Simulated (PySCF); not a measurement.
**A survey of 17O NMR shifts**

- PBE0/pcSseg-1 with gauge-including orbitals
- structure optimised with GFN2-xTB
- code: PySCF 2.14.0 with density-fitted response routines
- one averaged value for each set of equivalent atoms, one conformer, non-relativistic, gas phase

Shieldings were converted by a linear fit to measured shifts: 17O: δ = 266.70 − 0.911σ (rms 10.7 ppm, 155 shifts, 12.2 ppm with the 3 outliers that the fit left out vs liquid water, solution or neat liquid). Occasional misses reach two or three times the rms, and more in compound classes unlike the fitted ones.

Q: Give the 17O shifts of `O=C(Cl)c1ccc([SiH3])o1`, `CC(=O)[C@@H]1C[C@@H](Cl)[SiH2][SiH2]1`, `O=C(O)C1=CC=C(Cl)[SiH2]1`, `CC(=O)O[SiH2]CN[SiH3]`, `O=C(O)/C=C\Cl`.

A: 
```tsv
compound	environment	δ (ppm)
[O:1]=[C:2]([Cl:3])[c:4]1[cH:5][cH:6][c:7]([SiH3:8])[o:9]1	O1: carbonyl oxygen	453.4
[O:1]=[C:2]([Cl:3])[c:4]1[cH:5][cH:6][c:7]([SiH3:8])[o:9]1	O9: aromatic ring oxygen	267.9
CC(=O)[C@@H]1C[C@@H](Cl)[SiH2][SiH2]1	ketone oxygen	528.4
[O:1]=[C:2]([OH:3])[C:4]1=[CH:5][CH:6]=[C:7]([Cl:8])[SiH2:9]1	O1: carbonyl oxygen	329.8
[O:1]=[C:2]([OH:3])[C:4]1=[CH:5][CH:6]=[C:7]([Cl:8])[SiH2:9]1	O3: acid hydroxyl oxygen	154.7
[CH3:1][C:2](=[O:3])[O:4][SiH2:5][CH2:6][NH:7][SiH3:8]	O3: carbonyl oxygen	389.6
[CH3:1][C:2](=[O:3])[O:4][SiH2:5][CH2:6][NH:7][SiH3:8]	O4: oxygen bonded to C, Si	141.1
[O:1]=[C:2]([OH:3])/[CH:4]=[CH:5]\[Cl:6]	O1: carbonyl oxygen	378.6
[O:1]=[C:2]([OH:3])/[CH:4]=[CH:5]\[Cl:6]	O3: acid hydroxyl oxygen	153.9
```

Q: Match the shifts 591.3, 499.0, -0.8 ppm to `C[SiH2]/C=C(/Cl)C(=O)C[SiH3]`, `C=C(C)[C@@H]1C(=C)[C@@H]1O[SiH2]F`, `O=C1CC[C@@H]1F`.

A: 591.3: O=C1CC[C@@H]1F (ketone oxygen); 499.0: C[SiH2]/C=C(/Cl)C(=O)C[SiH3] (ketone oxygen); -0.8: C=C(C)[C@@H]1C(=C)[C@@H]1O[SiH2]F (oxygen bonded to C, Si).

In solution the two oxygens of a carboxylic acid give one averaged line by proton exchange, and hydrogen bonding shields acid and N–H amide carbonyl oxygens by tens of ppm; neither is in these numbers.

Cost: 8 timed runs behind this (PBE0/pcSseg-1 NMR shielding; inputs of 9 to 21 atoms) took 8.6 s to 1.9 min of wall time each (median 50 s), on one thread of Arm Neoverse N1 or Arm Neoverse V2 (where recorded). Some hosts were shared, so the times are rough.
